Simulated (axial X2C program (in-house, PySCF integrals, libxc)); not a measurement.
Curves of OPaO from open-shell CI on f(δφ)1 f(π)0

Calculated with an in-house all-electron X2C program for linear molecules (integrals from PySCF): two-component X2C with atomic mean-field Coulomb and Gaunt terms, basis O dyall-v2z, Pa dyall-v2z (cores contracted in-house). Orbitals come from Hartree–Fock averaged over the configuration Pa f(δφ)1 f(π)0; CI then distributes these electrons over the f(δφ), f(π) shells of Pa.

Scan along the symmetric stretch (R is each bond); masses O 15.995 u, Pa 231.036 u, O 15.995 u. Energies in cm⁻¹ from the lowest point; levels are followed by energy order within each Ω. Lowest level at 1.865 Å: 100% f(δφ)1.

```
R (Å)  (1)Ω=5/2  (1)Ω=3/2  (1)Ω=7/2  (2)Ω=5/2
1.734      6905      7729     11187     11185
1.800      1743      3334      6030      6806
1.865         0      2260      4321      5782
1.940      1245      4143      5620      7743
2.014      5186      8567      9619     12255
2.098     12184     15951     16682     19742
2.201     23447     27491     28019     31409
```

Question: Fit the curves (1)Ω=5/2, (1)Ω=3/2, (1)Ω=7/2, (2)Ω=5/2 near their minima.

Answer: From the open-shell CI curves, Te from the lowest:

| level | Te (cm⁻¹) | Re (Å) | ωe (cm⁻¹) |
| --- | --- | --- | --- |
| (1)Ω=5/2 | 0 | 1.873 | 800.1 |
| (1)Ω=3/2 | 2263 | 1.858 | 804.4 |
| (1)Ω=7/2 | 4326 | 1.872 | 803.2 |
| (2)Ω=5/2 | 5778 | 1.856 | 809.3 |

Without dynamic correlation distances can be off by several hundredths of an Å (long for ionic bonds, short for multiple bonds) and the wavenumbers are rough.

There is no dynamic correlation: spin–orbit spacings and, for f shells, spacings inside one term are the most reliable numbers, splittings between terms come out too wide, and energies between configurations are not reliable, so the lowest level need not be the ground state of the molecule. At most 6 roots were kept for each Ω > 0 (twice that for Ω = 0) within 3.5 eV of the lowest, so higher up levels can be missing between those listed; levels with Ω > 0 are doubly degenerate and listed once, Ω = 0 levels singly. States that fill the shells left empty in the average are placed too high. The molecule was held linear; bending was not examined.

Cost: 9 timed runs behind this (inputs of 3 atoms) needed 1.7 to 35 s of wall time each (median 2.1 s), on one thread of Arm Neoverse V2. The hosts were shared with other jobs, which can slow a run.
